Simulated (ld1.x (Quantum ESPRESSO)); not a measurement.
u(r) = r·R(r): atom against pseudo-atom (fermium (Fm))

Columns: radius, all-electron u(r) and pseudo u(r) of the 6p shell (level -25.13 eV) of fermium in the configuration [Xe] 4f14 5d10 6s2 5f12 6p6 6d0 7s2 7p0; LDA (PZ), scalar-relativistic, TM scheme, ld1.x (Quantum ESPRESSO) 7.5.

```
r (bohr)  all-electron  pseudo
   0.175        0.1512  0.0166
   0.350       -0.0342  0.0693
   0.525       -0.4822  0.1664
   0.700       -0.1749  0.3174
   0.875        0.3247  0.5183
   1.050        0.6921  0.7293
   1.225        0.8782  0.8799
   1.400        0.9265  0.9265
   1.575        0.8902  0.8902
   1.750        0.8097  0.8097
   1.925        0.7111  0.7111
   2.100        0.6100  0.6100
   2.275        0.5145  0.5145
   2.450        0.4288  0.4288
   2.625        0.3542  0.3542
   2.800        0.2906  0.2906
   2.975        0.2372  0.2372
   3.150        0.1927  0.1927
   3.325        0.1561  0.1561
   3.500        0.1261  0.1261
   3.675        0.1016  0.1016
   3.850        0.0817  0.0817
   4.025        0.0656  0.0656
   4.200        0.0526  0.0526
   4.375        0.0421  0.0421
   4.550        0.0337  0.0337
```

Question: How many radial nodes do the two functions have?

Answer: The all-electron 6p function has n − l − 1 = 4 (the table is too coarse to show those close to the nucleus); the pseudo-wave has 0, since the states of the same l below it are removed with the core.

Question: At about which radius was the pseudo-wave matched?

Answer: 1.40 bohr, where the columns begin to agree (steps of 0.17 bohr).

Question: Where does each function peak?

Answer: Outermost all-electron maximum near 1.40 bohr, pseudo maximum near 1.40 bohr (to the table’s step).

Question: Is the pseudo-wave norm-conserving?

Answer: Yes: the TM scheme keeps the norm inside the radius equal to the all-electron one, which fixes the energy derivative of the logarithmic derivative at the level.

Timing: the calculation behind this took 4.4 s of wall time on one thread (processor not recorded).
